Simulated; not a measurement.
Reactions of GeH₈OSi₂, SMILES `O[SiH]([SiH3])[GeH3]`.

Isolated molecules relaxed with PBE0-D4/def2-TZVP; ΔE leaves out vibrations. CCSD(T)/CBS is the MP2 limit (def2-TZVPP, def2-QZVPP) plus CCSD(T) − MP2 in def2-TZVPP, frozen cores. This one scheme is used for every species. DFT in def2-TZVPP. For Ga, Ge outer-core shells are correlated without core-valence functions, which leaves a few kJ/mol of doubt a bond. Scalar relativity is left out up to krypton. One conformer a species, not always the lowest. Close contacts that the SMILES don't draw, and that count in the energies: Ga···O 2.24 Å in `O[SiH]([GeH3])[CH2][GaH2]`.

| reaction | B2PLYP (eV) | CCSD(T)/CBS(def2) (eV) |
| --- | --- | --- |
| `O[SiH]([SiH3])[GeH3]` → `O[SiH]` + `[SiH3][GeH3]` | 1.71 | 1.82 |
| `O[SiH]([SiH3])[GeH3]` + `[CH3][AlH][SH]` → `[CH3][AlH][S][SiH3]` + `O[SiH2][GeH3]` | -0.62 | -0.63 |
| `O[SiH]([SiH3])[GeH3]` + HCl → `O[SiH]([SiH3])Cl` + GeH₄ | -1.04 | -0.98 |
| `O[SiH]([SiH3])[GeH3]` + H₂ → `[SiH3][SiH2][GeH3]` + H₂O | 0.52 | 0.50 |
| `O[SiH]([SiH3])[GeH3]` + `N[SiH3]` → `O[SiH]([SiH3])N[SiH3]` + GeH₄ | -0.62 | -0.63 |
| `O[SiH]([SiH3])[GeH3]` + H₂O → `O[SiH](O)[GeH3]` + SiH₄ | -1.18 | -1.07 |
| `O[SiH]([SiH3])[GeH3]` + H₂ → `O[SiH2][GeH3]` + SiH₄ | -0.30 | -0.20 |
| `O[SiH]([SiH3])[GeH3]` + `CBCl` → `C[B](Cl)[GeH3]` + `O[SiH2][SiH3]` | 0.28 | 0.26 |
| `O[SiH]([SiH3])[GeH3]` + `[CH3][GaH2]` → `O[SiH]([GeH3])[CH2][GaH2]` + SiH₄ | -0.43 | -0.49 |
| `O[SiH]([SiH3])[GeH3]` + `[OH][AlH2]` → `O[SiH]([SiH3])[O][AlH2]` + GeH₄ | -1.24 | -1.18 |

Largest T1 diagnostic: 0.016, for `O[SiH]`.

Wall-clock times of runs on species here (2 to 14 atoms): PBE0-D4/def2-TZVPP single point (23 runs), 0.05 to 7 s each on 2 to 4 threads, plus one NVIDIA H100 GPU for 2 of the runs; PBE0-D4/def2-TZVP vibrational analysis (20 runs), 0.15 s to 3.4 min each on 2 to 4 threads, plus one NVIDIA H100 GPU for one of the runs. They ran on various AMD EPYC, Arm Neoverse and Intel Xeon processors (where recorded). Some hosts and some GPUs were shared, and the program was a development build.
